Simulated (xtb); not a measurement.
xtb input (GFN2-xTB):

```bash
xtb mol.xyz --gfn 2 --ohess tight --chrg 0 --uhf 1
```
mol.xyz:
```
6

B      1.05966245     0.34230953    -0.14395837
F      1.26639828     1.80301193    -0.13404164
C     -0.32053088    -0.35130160     0.00180192
F     -0.65588806    -0.68287118     1.29590176
H     -0.25879268    -1.31350770    -0.54091068
H     -1.10761271     0.27488205    -0.43659371
```

End of the output:

```
       1    132.59    -0.86707 ( 98.02%)    -0.76727 (  1.98%)    -0.86509
       2    259.66    -0.49614 ( 99.86%)    -0.56834 (  0.14%)    -0.49624
   ------------------------------------------------------------------------

   temp. (K)  partition function   enthalpy   heat capacity  entropy
                                   cal/mol     cal/K/mol   cal/K/mol   J/K/mol
 298.15  VIB   3.71                 1083.253      7.553      6.231
         ROT  0.342E+05              888.752      2.981     23.727
         INT  0.127E+06             1972.005     10.534     29.958
         TR   0.482E+27             1481.254      4.968     38.316
         TOT                        3453.2589    15.5022    68.2735   285.6563

       T/K    H(0)-H(T)+PV         H(T)/Eh          T*S/Eh         G(T)/Eh
   ------------------------------------------------------------------------
    298.15    0.550312E-02    0.380283E-01    0.324389E-01    0.558935E-02
   ------------------------------------------------------------------------

         :::::::::::::::::::::::::::::::::::::::::::::::::::::
         ::                  THERMODYNAMIC                  ::
         :::::::::::::::::::::::::::::::::::::::::::::::::::::
         :: total free energy         -13.793089778760 Eh   ::
         ::.................................................::
         :: total energy              -13.798679128528 Eh   ::
         :: zero point energy           0.032525171508 Eh   ::
         :: G(RRHO) w/o ZPVE           -0.026935821740 Eh   ::
         :: G(RRHO) contrib.            0.005589349768 Eh   ::
         :::::::::::::::::::::::::::::::::::::::::::::::::::::

optimized geometry written to: xtbopt.xyz

           -------------------------------------------------
          | TOTAL ENERGY              -13.798679128528 Eh   |
          | TOTAL ENTHALPY            -13.760650838616 Eh   |
          | TOTAL FREE ENERGY         -13.793089778760 Eh   |
          | GRADIENT NORM               0.000102493994 Eh/α |
          | HOMO-LUMO GAP               1.962624485381 eV   |
           -------------------------------------------------

------------------------------------------------------------------------
------------------------------------------------------------------------
 total:
 SCF:
Note: The following floating-point exceptions are signalling: IEEE_DENORMAL
normal termination of xtb
 ANC optimizer:
 analytical hessian:
```
